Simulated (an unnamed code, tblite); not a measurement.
Cost and result up the ladder for SnCl(OMe)3 (C₃H₉ClO₃Sn) (17 atoms). The state is a singlet with charge 0. Geometry: PBE0-D4/def2-SVP.

```xyz
17

Sn    0.008   -0.002    0.018
Cl    1.365    0.974    1.665
O     0.919   -1.576   -0.710
C     1.458   -2.560    0.140
H     2.129   -2.139    0.911
H     2.051   -3.250   -0.481
H     0.674   -3.150    0.649
O    -0.307    1.305   -1.407
C     0.764    2.002   -1.999
H     1.412    2.501   -1.255
H     0.337    2.781   -2.650
H     1.397    1.346   -2.624
O    -1.700   -0.528    0.820
C    -2.457    0.393    1.569
H    -1.875    0.859    2.386
H    -3.296   -0.156    2.025
H    -2.879    1.199    0.942
```

The unnamed code on 4 threads of Intel Xeon on a shared host; xTB runs through tblite. Times are rough, summed over both states, and most runs start from the orbitals of an earlier one. No level here is sound enough to serve as a yardstick. The other state is a triplet.

In the def2 sets Sn takes a core potential; there is no spin–orbit coupling. The xTB rows come from tblite. HOMO above LUMO, or a gap near zero within one spin, warns that the state may not be the lowest or that an electron is smeared out.

xTB has no spin-polarisation term.

| level | functions | wall time | vertical triplet (eV) | remarks |
| --- | --- | --- | --- | --- |
| GFN2-xTB | 51 | – | 3.16 | – |
| GFN1-xTB | 60 | – | 3.40 | – |
| PBE-D4/def2-TZVP | 327 | 25 s | 3.62 | gap within one spin near zero (triplet) |
| r2SCAN-D4/def2-TZVP | 327 | 52 s | 3.92 | gap within one spin near zero (triplet) |
